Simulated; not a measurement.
Trial structure: Trigermane, multiplicity 3.

```xyz
11

Ge     1.8917     0.6874     0.0363
Ge     0.1995    -0.9406    -0.1121
Ge    -2.0457    -0.0433     0.0919
H      3.3243     0.1569    -0.1193
H      1.8045     1.7543    -1.0226
H      1.9729     1.4716     1.2747
H      0.3941    -1.9740     0.9074
H      0.2875    -1.6914    -1.4603
H     -2.4416     0.8486    -1.0446
H     -2.2612     0.7820     1.3429
H     -3.1261    -1.0514     0.1057
```
Charge 0, spin multiplicity 3.

**Question.** Describe the outcome of relaxing it with PBE0/def2-TZVP, unrestricted as run.

**Answer.** After 30 energy evaluations the energy has fallen by 77.8 kcal/mol and it ends as separated Ge2H5 + GeH3 (closest contact Ge2···H9 3.8 Å), SMILES [GeH2][GeH3].[GeH3]. Against the intended bonding: No longer counted as bonds: Ge2–Ge3 (2.43 → 4.20 Å). The end point (C1): not proven a minimum (small imaginary modes left: 11i cm⁻¹).

Final geometry:
```xyz
11

Ge     2.5172     0.8053    -0.0142
Ge     0.7900    -0.8836    -0.1630
Ge    -3.3579    -0.3325     0.1560
H      3.9265     0.1989    -0.1569
H      2.3106     1.8400    -1.1310
H      2.4197     1.5110     1.3470
H      0.8556    -1.9352     0.9645
H      0.7466    -1.6042    -1.5269
H     -2.7495     0.2472    -1.1338
H     -2.5984     0.1592     1.4014
H     -4.8605    -0.0059     0.2569
```

At this level the state lies 68.6 kcal/mol above the end found at multiplicity 1. At the end point <S²> = 2.01. Which piece holds the spin is not read from the run. Distances between the pieces and their soft modes are only loosely converged. Bonds are judged by distance (1.2 times the sum of covalent radii, 1.32 for bridging hydrogen, 1.5 where pieces are held stiffly; atoms across a flat four-ring of two O, N, S or halogen bridges, and doubly bridged s-block atoms, are not joined).
